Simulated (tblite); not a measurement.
C7H11S (doublet state).
Z-matrix (Å and degrees, GFN2-xTB geometry), rows numbered from 1:
```
C 
S   1  1.8154
C   2  1.8204  1   99.83
C   3  1.5142  2  113.57  1   -85.13
C   4  1.5355  3  127.24  2    59.30
C   5  1.5365  4   70.59  3   178.12
C   6  1.5330  5   90.09  4   -45.19
C   6  1.5357  5   89.94  4    44.97
H   1  1.0854  2  109.87  3    59.73
H   1  1.0848  2  106.65  3   179.05
H   1  1.0868  2  109.37  3   -62.11
H   3  1.0907  2  105.83  1   154.96
H   3  1.0911  2  107.94  1    37.86
H   5  1.0867  4  117.15  3    66.76
H   5  1.0859  4  117.12  3   -71.16
H   7  1.0855  4  116.87  3    67.24
H   7  1.0860  4  116.93  3   -69.61
H   8  1.0850  4  116.86  3    71.33
H   8  1.0855  4  116.88  3   -65.40
```

All values are computed: GFN2-xTB (tblite) harmonic vibrations without scaling, gas phase. Against measured fundamentals such values can be off by several per cent, at times by over 20. One conformer, not necessarily the lowest. Open shells enter through the occupations alone, without spin polarisation, and single modes of such species can be off by tens of per cent.

Harmonic wavenumbers (cm⁻¹): 46.3, 93.6, 126.9, 152.7, 220.4, 298.7, 339.4, 529.0, 534.8, 632.6, 719.9, 742.3, 791.5, 799.9, 843.3, 859.2, 924.9, 942.8, 945.5, 959.3, 996.0, 1046.4, 1049.1, 1069.1, 1088.1, 1093.5, 1100.2, 1115.0, 1160.4, 1177.7, 1210.8, 1227.0, 1276.2, 1316.3, 1416.0, 1449.2, 1450.8, 1477.2, 1478.8, 1521.0, 2965.5, 2987.7, 3015.8, 3019.7, 3024.5, 3027.8, 3031.1, 3035.2, 3040.6, 3041.1, 3064.9.

A = 3701, B = 1106, C = 1047 MHz; mass 127.058 u (most abundant isotopes); point group C1, symmetry number 1; spin multiplicity 2.

Task: What is the zero-point energy?

Result: Half the sum of the wavenumbers: 34738 cm⁻¹ = 415.55 kJ/mol.

Task: What is S at 200 K and 1 bar for an ideal gas of classical rigid rotors and harmonic oscillators?

Result: Translation 160.98, rotation 115.13, vibration 62.03, spin (R ln 2) 5.76: S = 343.9 J/(mol K).

Task: And Cp and H(200 K) − H(0)?

Result: Cp = 99.76 J/(mol K), of which vibrations give 66.50 (their classical limit is 51 R = 424.0); H(200 K) − H(0) = 13.37 kJ/mol without the zero-point energy, 6.71 from vibrations.

Task: How do the functions run with temperature in this model?

Result: 
| T (K) | S (J/(mol K)) | Cp (J/(mol K)) | H − H(0) (kJ/mol) | G − H(0) (kJ/mol) | ln q(vib) |
| --- | --- | --- | --- | --- | --- |
| 100 | 287.3 | 68.6 | 5.03 | -23.70 | 1.38 |
| 300 | 392.2 | 143.1 | 25.44 | -92.24 | 5.46 |
| 500 | 486.1 | 227.3 | 62.89 | -180.14 | 9.77 |
| 800 | 611.7 | 305.9 | 144.02 | -345.37 | 16.48 |
| 1000 | 683.8 | 339.3 | 208.73 | -475.06 | 20.80 |

q(vib) and H(0) count from the zero-point level.

Task: What must be added to the electronic energy to get the Gibbs energy at 200 K and 1 bar?

Result: ZPE + [H(200 K) − H(0)] − T·S = 415.55 + 13.37 − 68.78 = 360.14 kJ/mol.

Task: Which modes carry the vibrational entropy at 200 K?

Result: 46.3 cm⁻¹: 17.49; 93.6 cm⁻¹: 11.76; 126.9 cm⁻¹: 9.35; 152.7 cm⁻¹: 7.94; 220.4 cm⁻¹: 5.30; 298.7 cm⁻¹: 3.39 J/(mol K); the other 45 give 6.79 together.

Task: Blend soft modes into free rotors: weight 1/[1 + (100 cm⁻¹/ν̃)⁴] for the oscillator and the rest for a rotor with moment μB/(μ + B), μ = h/(8π²ν), B = 10⁻⁴⁴ kg m². What vibrational entropy results?

Result: 57.72 J/(mol K) in place of 62.03, which changes −T·S at 200 K by +0.86 kJ/mol.

Hindered rotation and anharmonicity are outside this model. Other conformers, if any are populated, would add a mixing term that is left out. The structure is chiral; the term R ln 2 for an equal mix with its mirror image is left out.

Cost: the GFN2-xTB harmonic vibrations run behind this (19 atoms in its input) needed 0.56 s of wall time on one thread of Arm Neoverse V2. The host was shared with other jobs.
